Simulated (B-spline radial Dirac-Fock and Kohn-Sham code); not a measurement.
**At²⁺: scattering cross sections and density moments**

System: At²⁺ in the configuration 1s2 2s2 2p6 3s2 3p6 3d10 4s2 4p6 4d10 4f14 5s2 5p6 5d10 6s2 6p3.

Input of the calculation (task.json; shells as n, l, electrons):

```json
{"items": [{
  "Z": 85,
  "q": 2,
  "cfg": [[1, 0, 2], [2, 0, 2], [2, 1, 6], [3, 0, 2], [3, 1, 6], [3, 2, 10], [4, 0, 2], [4, 1, 6], [4, 2, 10], [4, 3, 14], [5, 0, 2], [5, 1, 6], [5, 2, 10], [6, 0, 2], [6, 1, 3]],
  "A": 210,
  "rrms": 5.5391,
  "do": ["scatter"],
  "s": [0.0, 0.05, 0.1, 0.15, 0.2, 0.25, 0.3, 0.35, 0.4, 0.45, 0.5, 0.6, 0.7, 0.8, 0.9, 1.0, 1.1, 1.2, 1.4, 1.6, 1.8, 2.0, 2.5, 3.0, 3.5, 4.0, 5.0, 6.0],
  "pz": [0, 0.1, 0.14, 0.21, 0.3, 0.44, 0.64, 0.92, 1.3, 1.9, 2.8, 4.1, 5.9, 8.5, 12.0, 18.0, 26.0, 38.0, 54.0, 79.0, 110.0],
  "hv_scatter": [1000, 2000, 8047.8, 17479.3, 20000, 30000, 50000, 1000000]
}]}
```

Launch: `python xray_run.py task.json out`

These are calculated numbers from an atomic code on a B-spline grid; the model is Dirac-Fock orbitals of the configuration average with a finite nucleus.

| Quantity | Value |
| --- | --- |
| Sum of ⟨r⟩ | 45.35 bohr |
| Sum of ⟨r²⟩ | 54.84 bohr² |
| Sum of ⟨1/r⟩ | 684.77 per bohr |
| Langevin diamagnetic susceptibility | -43.4 × 10⁻⁶ cm³/mol |
| Lamb shielding (α²/3)Σ⟨1/r⟩ | 12150 ppm |

Coherent scattering is the Thomson cross section weighted by f₀², without anomalous dispersion; incoherent scattering is Klein-Nishina weighted by S. The Lamb formula is the non-relativistic shielding expression. Electron correlation is left out.

```
hν (keV)  coherent (b)  incoherent (b)  incoherent per electron (b)
       1          4446          0.8657                       0.0104
       2          4113           2.712                       0.0327
  8.0478          2204           12.50                        0.151
 17.4793          1035           21.65                        0.261
      20         877.6           23.25                        0.280
      30         516.4           27.96                        0.337
      50         247.3           32.52                        0.392
    1000         1.146           17.34                        0.209
```

Incoherent scattering overtakes coherent scattering between 50 and 1000 keV.
